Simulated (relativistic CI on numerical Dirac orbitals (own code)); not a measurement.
## What each ingredient does to the levels of Rf LXXXVII

Base calculation: Dirac-Coulomb-Breit CI, KLI orbitals optimised for each configuration, model QED, unscaled Slater integrals.

CI space (outside the closed core [Ne]): 3s2.3p6, 3s2.3p5.3d, 3s.3p6.3d, 3s2.3p5.4s, 3s2.3p5.4p, 3s2.3p5.4d, 3s2.3p5.4f, 3s.3p6.4s, 3s.3p6.4p, 3p6.3d.4p, 3s.3p6.4d, 3s.3p6.4f, 3s2.3p5.5s, 3s2.3p5.5p, 3s2.3p5.5d, 3s2.3p5.5f, 3s2.3p5.5g, 3s2.3p5.6s, 3s.3p6.5s, 3s2.3p5.6p, 3s2.3p5.6d, 3s.3p6.5p, 3p6.3d2, 3p5.3d3, 3p5.3d2.4s, 3p5.3d2.4p, 3p5.3d2.4d, 3p5.3d2.4f, 3p6.3d.4s, 3p5.3d.4s2, 3p5.3d.4s.4p, 3p5.3d.4s.4d, 3p5.3d.4s.4f. Double excitations out of closed p, d and f shells are left out; levels of such configurations are missing from the list, as are those of other unlisted configurations, and high levels can miss mixing partners. These lack a partner that the ground configuration has and come out too high: 3s2.3p5.5s, 3s2.3p5.5p, 3s2.3p5.5d, 3s2.3p5.5f, 3s2.3p5.5g.

Variants: (1) Breit term removed; (2) non-relativistic limit. Shifts of the energy above 3s2.3p6 1S_0, in eV, for the lowest level and the first level of each name with at least 55 % of one term (blank where a level changes its place among those of its configuration and J or its character, or is not in the variant):

```
           Level     Base    Δ(1)      Δ(2)
    3s2.3p6 1S_0     0.00    0.00      0.00
3s2.3p5.3d 3P°_0   373.10   +1.51    -42.34
3s2.3p5.3d 3P°_1   392.71   +3.20    -61.95
3s2.3p5.3d 3F°_4   760.03  +12.34   -416.02
3s2.3p5.3d 3D°_3   786.40  +10.44          
3s2.3p5.3d 1P°_1   831.82   +9.95          
3s2.3p5.3d 3F°_2  2316.21  +23.68          
  3s.3p6.3d 3D_1  2702.61   +7.05  -2078.30
  3s.3p6.3d 3D_2  2714.62   +8.33  -2090.32
  3s.3p6.3d 3D_3  3079.17  +15.24  -2454.87
  3s.3p6.3d 1D_2  3102.59  +14.07  -2453.09
3s2.3p5.4s 3P°_2  5009.59  +10.10          
3s2.3p5.4s 1P°_1  5016.18  +10.23          
    3p6.3d2 3F_2  5430.78  +15.74  -4164.38
```

At this charge energies of transitions that change n are usually good to better than 1 %, and those within a shell (Δn = 0) to a few per cent.

Ionisation energy from the two ground configurations alone: base 13003.9 eV; Breit term removed 13023.9 eV. The NIST ASD value (theoretical) is 13010 eV.

LS names give the leading component of a level, which can be under half, so a name can repeat, a term be missing and a line seem to break the LS rules.

Run times: 3 timed runs behind this took 1.2 to 4.5 s of wall time each, on one thread of Arm Neoverse V1. The hosts were shared with other jobs, which can slow a run.
